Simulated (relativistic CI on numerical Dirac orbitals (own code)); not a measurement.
# Fm55+: computed level list

These numbers are calculated, not measured: Dirac-Coulomb-Breit CI, KLI orbitals optimised for each configuration, a model potential for QED, unscaled Slater integrals (own radial code, finite nucleus).

CI space (outside the closed core [Ar] 3d10): 4s2 4p6 4d9, 4s2 4p6 4d8 4f, 4s2 4p5 4d10, 4s2 4p5 4d9 4f, 4s 4p6 4d10, 4s 4p6 4d9 4f, 4s2 4p6 4d8 5s, 4s2 4p6 4d7 4f 5s, 4s2 4p6 4d8 5p, 4s2 4p5 4d9 5s, 4s2 4p6 4d8 5f, 4s2 4p6 4d7 5s 5p, 4p6 4d10 4f, 4s2 4p5 4d9 5d, 4s 4p6 4d9 5s, 4s2 4p6 4d8 6p, 4p6 4d10 5p, 4p6 4d9 4f2, 4p6 4d8 4f3, 4p5 4d10 4f2, 4p5 4d9 4f3, 4p6 4d8 4f2 5s, 4p6 4d10 5s, 4p5 4d10 4f 5s, 4p6 4d9 5s2, 4p6 4d8 4f 5s2, 4p5 4d10 5s2, 4p5 4d9 4f 5s2. Double excitations out of closed p, d and f shells are left out; levels of such configurations are missing from the list, as are those of other unlisted configurations, and high levels can miss mixing partners. These lack a partner that the ground configuration has and come out too high: 4s2 4p6 4d8 5p, 4s2 4p5 4d9 5s, 4s2 4p6 4d8 5f, 4s2 4p5 4d9 5d, 4s2 4p6 4d8 6p.

The lowest level is 4s2 4p6 4d9 2D_5/2, with 100 % of that term; Hund's rules for 4s2 4p6 4d9 give 2D with J = 5/2, in agreement.

```csv
No.,Configuration,Term,J,E (eV),%,Lifetime (s)
1,4s2 4p6 4d9,2D,5/2,0.000,100,
2,4s2 4p6 4d9,2D,3/2,84.873,100,1.95e-07
3,4d8(1D) 4f,2F°,5/2,317.180,28,6.71e-10
4,4d8(3F) 4f,4P°,3/2,319.367,35,1.02e-10
5,4d8(3F) 4f,4F°,7/2,320.457,40,4.32e-10
6,4d8(3F) 4f,2I°,13/2,323.531,45,
7,4d8(3F) 4f,4G°,9/2,325.197,33,3.00e-04
8,4d8(1D) 4f,2F°,5/2,325.652,38,1.73e-07
9,4d8(3F) 4f,4H°,11/2,327.327,37,3.40e-03
10,4d8(1D) 4f,2G°,7/2,330.652,34,5.19e-09
11,4d8(1D) 4f,2D°,3/2,331.636,48,5.67e-09
12,4d8(1D) 4f,2H°,9/2,334.588,37,3.72e-04
13,4d8(1D) 4f,2P°,1/2,335.546,50,3.08e-08
14,4d8(3F) 4f,4I°,15/2,345.629,83,1.44e-05
15,4d8(1S) 4f,2F°,5/2,345.842,52,1.85e-08
16,4d8(3F) 4f,2P°,1/2,346.213,47,1.41e-09
17,4d8(3F) 4f,2G°,9/2,346.958,53,2.59e-06
18,4d8(3F) 4f,4H°,13/2,349.192,69,1.29e-05
19,4d8(1D) 4f,2P°,3/2,350.645,33,6.60e-11
20,4d8(3F) 4f,2F°,7/2,352.214,49,1.65e-09
21,4d8(1D) 4f,2H°,11/2,352.805,47,8.45e-06
22,4d8(1D) 4f,2G°,9/2,358.826,46,6.88e-06
23,4d8(1D) 4f,2D°,5/2,362.179,47,5.42e-10
24,4d8(3F) 4f,4G°,11/2,362.354,50,6.44e-06
25,4d8(3P) 4f,2D°,3/2,365.287,37,1.58e-11
26,4s2 4p6 4d8 4f,2G°,7/2,372.048,23,1.23e-12
27,4d8(1G) 4f,2F°,5/2,372.495,26,1.17e-12
28,4d8(1S) 4f,2F°,7/2,373.070,51,1.54e-10
29,4s2 4p5 4d10,2P°,3/2,376.973,46,1.56e-12
30,4d8(3P) 4f,4F°,3/2,398.866,76,4.82e-10
```

Energies count from the lowest computed level; ° marks odd parity; lifetimes are radiative, by E1, M1, E2, M2, E3 decay to levels of this space only; some are left blank where a channel outside the calculation adds to the decay or the decay crosses a small, uncertain gap. Percentages are summed over parent terms; the parents shown are those of the largest component, closed shells are left out there.

The mean weight of the leading LS term, summed over parents, in these 30 levels is 49 %, and that of the leading jj configuration (from the same eigenvectors) 93 %, so jj coupling describes them better and the LS labels are nominal.

At this charge energies of transitions that change n are usually good to better than 1 %, and those within a shell (Δn = 0) to a few per cent.

LS names give the leading component of a level, which can be under half, so a name can repeat, a term be missing and a line seem to break the LS rules.

Timing: the calculation behind this took 13 s of wall time on one thread of Arm Neoverse N1. The host was shared with other jobs.
